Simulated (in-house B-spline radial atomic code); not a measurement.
Ionisation energies with and without relativity, with size and susceptibility from the Dirac run. Dirac energy differences include first-order Breit, QED and recoil terms. NIST's values go from ground level to ground level; the uncertainty of those that are theory runs from under 0.1 % in few-electron ions to several per cent in heavy many-electron ones. Computed with a B-spline radial code for spherical atoms: non-relativistic Hartree-Fock and Dirac-Hartree-Fock, averages of the configuration (point nuclei without relativity, finite nuclei with it).

For ions that NIST doesn't list, the configuration is carried over from the isoelectronic series.

Some pairs differ by more than the removed electron.

| ion | configuration | configuration after | ionisation non-relativistic (eV) | ionisation Dirac Breit and QED (eV) | tabulated value (eV) | radius at density 0.001 (bohr) | diamagnetic susceptibility (10⁻⁶ cm³/mol) |
| --- | --- | --- | --- | --- | --- | --- | --- |
| B | [He] 2s2 2p1 | [He] 2s2 | 7.932 | 7.929 | 8.298019 | 3.901 | -12.55 |
| C | [He] 2s2 2p2 | [He] 2s2 2p1 | 9.999 | 9.995 | 11.26029 | 3.634 | -11.123 |
| Ne | [He] 2s2 2p6 | [He] 2s2 2p5 | ? | ? | ? | ? | ? |
| Si | [Ne] 3s2 3p2 | [Ne] 3s2 3p1 | 7.115 | 7.104 | 8.15168 | 4.464 | -25.921 |
| V | [Ar] 3d3 4s2 | [Ar] 3d4 | 6.604 | 6.846 | 6.746187 | 4.824 | -37.294 |
| Cr | [Ar] 3d5 4s1 | [Ar] 3d5 | ? | ? | ? | ? | ? |
| Mo | [Kr] 4d5 5s1 | [Kr] 4d5 | 5.337 | 5.610 | 7.09243 | 4.707 | -46.177 |
| Ba | [Xe] 6s2 | [Xe] 6s1 | 4.134 | 4.277 | 5.211665 | 5.56 | -82.027 |
| Eu | [Xe] 4f7 6s2 | [Xe] 4f7 6s1 | 4.496 | 4.741 | 5.670385 | 5.345 | -69.867 |
| Au | [Xe] 4f14 5d10 6s1 | [Xe] 4f14 5d10 | 5.916 | 7.655 | 9.225554 | 4.285 | -47.484 |
| Bi | [Xe] 4f14 5d10 6s2 6p3 | [Xe] 4f14 5d10 6s2 6p2 | ? | ? | ? | ? | ? |
| Lv | [Rn] 5f14 6d10 7s2 7p4 | [Rn] 5f14 6d10 7s2 7p3 | 7.979 | 8.760 | - | 4.94 | -77.562 |

Problem. Fill in the row of Ne.

Solution. ionisation non-relativistic (eV): 19.845; ionisation Dirac Breit and QED (eV): 19.822; tabulated value (eV): 21.56454; radius at density 0.001 (bohr): 2.886; diamagnetic susceptibility (10⁻⁶ cm³/mol): -7.4167.

Problem. Fill in the row of Cr.

Solution. ionisation non-relativistic (eV): 5.552; ionisation Dirac Breit and QED (eV): 5.630; tabulated value (eV): 6.76651; radius at density 0.001 (bohr): 4.451; diamagnetic susceptibility (10⁻⁶ cm³/mol): -31.336.

Problem. Fill in the row of Bi.

Solution. ionisation non-relativistic (eV): 7.357; ionisation Dirac Breit and QED (eV): 7.351; tabulated value (eV): 7.285516; radius at density 0.001 (bohr): 4.804; diamagnetic susceptibility (10⁻⁶ cm³/mol): -60.365.

Cost: 48 timed runs behind this took 0.02 to 3.5 s of wall time each (median 0.32 s), on one thread (processor not recorded).
